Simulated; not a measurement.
Lv I, configuration [Rn] 5f14 6d10 7s2 7p(up 3, down 1) (a chosen configuration; the ground configuration is not known).

Calculated with a radial shooting solver on a logarithmic mesh with Libxc functionals: non-relativistic Kohn-Sham, PBE, spin-polarised, spherical densities, point nucleus; relativity is left out, which matters for an element this heavy.

Energy parts (eV):
part                       energy
total                 -1210702.11
kinetic                1210512.79
electron-nucleus      -2866157.15
Hartree                 462201.82
exchange-correlation    -17259.57

Orbitals (lengths in bohr, moments of r in powers of bohr; r(90%) holds 90 % of the orbital's charge):
1s up: occ. 1; eigenvalue (eV) -162565.7; <1/r> 115.4; r(90%) 0.0231; <r> 0.01302
1s down: occ. 1; eigenvalue (eV) -162565.7; <1/r> 115.4; r(90%) 0.0231; <r> 0.01302
2s up: occ. 1; eigenvalue (eV) -29573.87; <1/r> 27.64; r(90%) 0.0826; <r> 0.05403
2s down: occ. 1; eigenvalue (eV) -29573.86; <1/r> 27.64; r(90%) 0.0826; <r> 0.05403
2p up: occ. 3; eigenvalue (eV) -28826.74; <1/r> 27.70; r(90%) 0.0731; <r> 0.04544
2p down: occ. 3; eigenvalue (eV) -28826.73; <1/r> 27.70; r(90%) 0.0731; <r> 0.04544
3s up: occ. 1; eigenvalue (eV) -8078.980; <1/r> 11.11; r(90%) 0.192; <r> 0.1322
3s down: occ. 1; eigenvalue (eV) -8078.972; <1/r> 11.11; r(90%) 0.192; <r> 0.1322
3p up: occ. 3; eigenvalue (eV) -7694.563; <1/r> 11.08; r(90%) 0.185; <r> 0.1247
3p down: occ. 3; eigenvalue (eV) -7694.552; <1/r> 11.08; r(90%) 0.185; <r> 0.1247
3d up: occ. 5; eigenvalue (eV) -6975.603; <1/r> 11.06; r(90%) 0.164; <r> 0.1071
3d down: occ. 5; eigenvalue (eV) -6975.593; <1/r> 11.06; r(90%) 0.164; <r> 0.1071
4s up: occ. 1; eigenvalue (eV) -2339.373; <1/r> 5.262; r(90%) 0.384; <r> 0.2713
4s down: occ. 1; eigenvalue (eV) -2339.359; <1/r> 5.262; r(90%) 0.384; <r> 0.2713
4p up: occ. 3; eigenvalue (eV) -2147.830; <1/r> 5.199; r(90%) 0.383; <r> 0.2679
4p down: occ. 3; eigenvalue (eV) -2147.816; <1/r> 5.199; r(90%) 0.383; <r> 0.2679
4d up: occ. 5; eigenvalue (eV) -1787.216; <1/r> 5.081; r(90%) 0.378; <r> 0.2585
4d down: occ. 5; eigenvalue (eV) -1787.202; <1/r> 5.081; r(90%) 0.378; <r> 0.2585
4f up: occ. 7; eigenvalue (eV) -1278.010; <1/r> 4.913; r(90%) 0.357; <r> 0.2367
4f down: occ. 7; eigenvalue (eV) -1277.997; <1/r> 4.913; r(90%) 0.357; <r> 0.2367
5s up: occ. 1; eigenvalue (eV) -604.8177; <1/r> 2.630; r(90%) 0.734; <r> 0.5245
5s down: occ. 1; eigenvalue (eV) -604.7921; <1/r> 2.630; r(90%) 0.734; <r> 0.5245
5p up: occ. 3; eigenvalue (eV) -519.1065; <1/r> 2.551; r(90%) 0.753; <r> 0.5349
5p down: occ. 3; eigenvalue (eV) -519.0795; <1/r> 2.552; r(90%) 0.753; <r> 0.5349
5d up: occ. 5; eigenvalue (eV) -362.2979; <1/r> 2.387; r(90%) 0.800; <r> 0.5588
5d down: occ. 5; eigenvalue (eV) -362.2674; <1/r> 2.387; r(90%) 0.800; <r> 0.5588
5f up: occ. 7; eigenvalue (eV) -158.1210; <1/r> 2.086; r(90%) 0.914; <r> 0.6162
5f down: occ. 7; eigenvalue (eV) -158.0816; <1/r> 2.087; r(90%) 0.914; <r> 0.6161
6s up: occ. 1; eigenvalue (eV) -114.0006; <1/r> 1.236; r(90%) 1.49; <r> 1.063
6s down: occ. 1; eigenvalue (eV) -113.9264; <1/r> 1.236; r(90%) 1.49; <r> 1.063
6p up: occ. 3; eigenvalue (eV) -83.5791; <1/r> 1.149; r(90%) 1.60; <r> 1.135
6p down: occ. 3; eigenvalue (eV) -83.5007; <1/r> 1.150; r(90%) 1.60; <r> 1.135
6d up: occ. 5; eigenvalue (eV) -33.7945; <1/r> 0.9454; r(90%) 1.98; <r> 1.365
6d down: occ. 5; eigenvalue (eV) -33.6354; <1/r> 0.9484; r(90%) 1.97; <r> 1.359
7s up: occ. 1; eigenvalue (eV) -12.1709; <1/r> 0.4823; r(90%) 3.72; <r> 2.591
7s down: occ. 1; eigenvalue (eV) -11.1695; <1/r> 0.4862; r(90%) 3.73; <r> 2.582
7p up: occ. 3; eigenvalue (eV) -5.9011; <1/r> 0.3976; r(90%) 4.59; <r> 3.126
7p down: occ. 1; eigenvalue (eV) -4.8599; <1/r> 0.3942; r(90%) 4.72; <r> 3.176

The highest occupied level is 7p down at -4.860 eV. Virial ratio -V/T = 2.00016. The electron density at the nucleus is 1.135e+06 e/bohr^3. The spin density at the nucleus is -1.218 e/bohr^3 (1s -0.063, 2s 0.009, 3s 0.017, 4s 0.003, 5s 0.008, 6s 0.053, 7s -1.244). The density falls to 0.001 e/bohr^3 at r = 5.05 bohr.

The calculation behind this took 0.16 s (wall time) on one thread (processor not recorded).
